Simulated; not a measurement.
`[BH2][SnH2][CH2]Cl` + H₂O → `[BH2][SnH2][OH]` + `CCl` at 298.15 K and 1 bar (formal hydrolysis of the Sn–C bond).

Computed with an electronic-structure code on PBE0-D4/def2-TZVP structures; ΔE is electronic, products minus reactants. CCSD(T)/CBS adds triple-zeta CCSD(T) − MP2 to the extrapolated MP2 energy (def2 sets, frozen cores). This one scheme is used for every species. def2 core potentials past Kr. For Sn outer-core shells are correlated without core-valence functions, which leaves a few kJ/mol of doubt a bond. Each species was taken in one conformer, which may not be the lowest. Close contacts that the SMILES don't draw, and that count in the energies: Cl···B 2.10 Å in `[BH2][SnH2][CH2]Cl`.

```json
{"species": "`[BH2][SnH2][CH2]Cl`", "CCSD(T)/CBS energy (Eh)": "-740.20596", "H − E (kJ/mol)": "184.0", "S (J/(mol·K))": "345.5"}
{"species": "H₂O", "CCSD(T)/CBS energy (Eh)": "-76.37941", "H − E (kJ/mol)": "66.4", "S (J/(mol·K))": "188.7"}
{"species": "`[BH2][SnH2][OH]`", "CCSD(T)/CBS energy (Eh)": "-316.96213", "H − E (kJ/mol)": "140.0", "S (J/(mol·K))": "333.1"}
{"species": "`CCl`", "CCSD(T)/CBS energy (Eh)": "-499.63220", "H − E (kJ/mol)": "109.7", "S (J/(mol·K))": "234.1"}
```

H − E and S are ideal-gas, rigid-rotor, harmonic terms from PBE0-D4/def2-TZVP, for one conformer and one mirror image of each species. 1 Eh = 2625.50 kJ/mol, R = 8.31446 J/(mol·K).

Q: By hand: ΔE, ΔH, ΔS and ΔG.

A: ΔE = (-316.96213) + (-499.63220) − (-740.20596) − (-76.37941) = -0.00896 Eh = -23.5 kJ/mol. Δ(H − E) = 140.0 + 109.7 − 184.0 − 66.4 = -0.7, so ΔH = -24.2 kJ/mol. ΔS = 333.1 + 234.1 − 345.5 − 188.7 = 33.0 J/(mol·K). ΔG = -24.2 − 298.15 × (33.0)/1000 = -34.0 kJ/mol.

Q: By hand: the equilibrium constant, and the temperature at which ΔG would vanish if ΔH and ΔS stayed fixed.

A: log₁₀ K = −ΔG/(RT ln 10) = 6.0. ΔH and −TΔS have one sign here, so there is no such temperature.

TΔS isn't small against ΔH here. A doubt of 5 kJ/mol in ΔE shifts log₁₀ K by 0.9 here. Other conformers and mirror images would add mixing entropy, several J/(mol·K) or more a flexible species. Modes under 60 cm⁻¹, often nearly free rotors, make the harmonic entropy too high. These are equilibria of isolated gas molecules and say nothing of rates. Largest T1 diagnostic: 0.014 (customary marks: 0.02 for closed shells, 0.045 for open ones).

Wall times of runs on species here (3 to 10 atoms): PBE0-D4/def2-TZVP relaxation (4 runs), 0.8 to 29 s each; PBE0-D4/def2-TZVP vibrational analysis (4 runs), 0.8 s to 2.2 min each. They ran on 2 to 4 threads of Arm Neoverse V1 or Arm Neoverse V2 (where recorded). Some hosts were shared, so the times are rough. The program was a development build.
